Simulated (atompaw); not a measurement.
**How hard is this silver (Ag) PAW (atompaw) potential?**

atompaw 4.2.0.5 input, output lines left out:

```
Ag 47
GGA-PBE scalarrelativistic loggrid 1500 logderivrange -3 5 201
5 5 4 0 0 0
5 0 0
5 1 1
0 0 0
c
c
c
c
v
c
c
c
v
c
v
2
2.65 2.15 2.25 1.85
y
0.45
n
y
1.25
n
y
2.7
n
custom rrkj gramschmidtortho besselshape
bessel
2.65
2.05
2.65
2.65
1.25
1.25
```

The pseudo-atom Hamiltonian at the reference potential is diagonalised in spherical Bessel functions j_l(qr) that vanish at 20 bohr, with q² up to the cutoff. All-electron valence levels (Ry): 5s -0.4231, 5p -0.1243, 4d -0.6933.

Task: How do the lowest levels (Ry) of each channel move with the cutoff, and are there ghosts?

Result:

```
cutoff (Ry)     s #1     p #1     d #1    f #1    f #2  Σ f·Δε (mRy)
          8  -0.4230  -0.1242   0.0157  0.0825  0.2038        7090.8
         18  -0.4231  -0.1242  -0.1186  0.0824  0.2038        5748.1
         35  -0.4231  -0.1242  -0.5409  0.0824  0.2038        1525.2
         60  -0.4231  -0.1242  -0.6905  0.0824  0.2038          28.5
        100  -0.4231  -0.1242  -0.6931  0.0824  0.2038           3.2
        160  -0.4231  -0.1242  -0.6933  0.0824  0.2038           0.5
        400  -0.4231  -0.1242  -0.6934  0.0824  0.2038           0.0
```

Result: no extra level below or beside the all-electron valence levels (s, p, d, f tested); 10 mRy is reached at 70 Ry and 1 mRy at 120 Ry.

Timing: the atompaw run behind this needed 3.1 s of wall time on one thread (processor not recorded).
